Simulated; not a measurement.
Two isomers of C2H6FGeN: A = `C[N](C)[Ge][F]`, B = `C=N[CH](F)[GeH3]`.

Calculated with an electronic-structure code (gas phase, PBE0-D4/def2-TZVP geometries, no zero-point term in ΔE). CCSD(T)/CBS adds triple-zeta CCSD(T) − MP2 to the extrapolated MP2 energy (def2 sets, frozen cores). Functionals use def2-TZVPP. B3LYP here is the variant with VWN-RPA as its local correlation; programs differ in this. For Ge outer-core shells are correlated without core-valence functions, which leaves a few kJ/mol of doubt a bond. Scalar relativity is left out up to krypton. One conformer a species, not always the lowest.

(1) Which isomer does CCSD(T)/CBS put lower? Give the gap. (Best estimate.)

(2) Give E(B) − E(A) in kJ/mol with B3LYP-D4, B2PLYP, r2SCAN-D4, CCSD/def2-TZVPP, MP2/def2-TZVPP, ωB97M-V, PBE-D4. (Estimate.)

Largest T1 diagnostic: 0.015.

Results:

(1) The program gave: A, by 272.9 kJ/mol.

(2) Computed: B3LYP-D4 277.2, B2PLYP 274.4, r2SCAN-D4 265.9, CCSD/def2-TZVPP 257.2, MP2/def2-TZVPP 273.0, ωB97M-V 272.5, PBE-D4 269.7. None reverses the order clearly.

In def2-TZVPP, CCSD(T) changes the Hartree–Fock value by +7.2 kJ/mol (the triples alone add −0.2 kJ/mol) and MP2 changes it by +23.1 kJ/mol. The D4 term adds +3.3 kJ/mol with B3LYP and +1.6 kJ/mol with PBE0; it sums over pairs of atoms, weighted by their polarisabilities, and B3LYP, whose exchange is more repulsive, gets the larger term.

Wall times of runs on species here (11 atoms): PBE-D4/def2-TZVPP single point (2 runs), 1.4 to 2 s each; B3LYP-D4/def2-TZVPP single point (2 runs), 2.7 to 3.9 s each; wB97M-V/def2-TZVPP single point (2 runs), 6 to 7.5 s each; PBE0-D4/def2-TZVP vibrational analysis, 1.9 min. They ran on 4 threads of Intel Xeon 6975P-C. The hosts were shared, and the program was a development build.
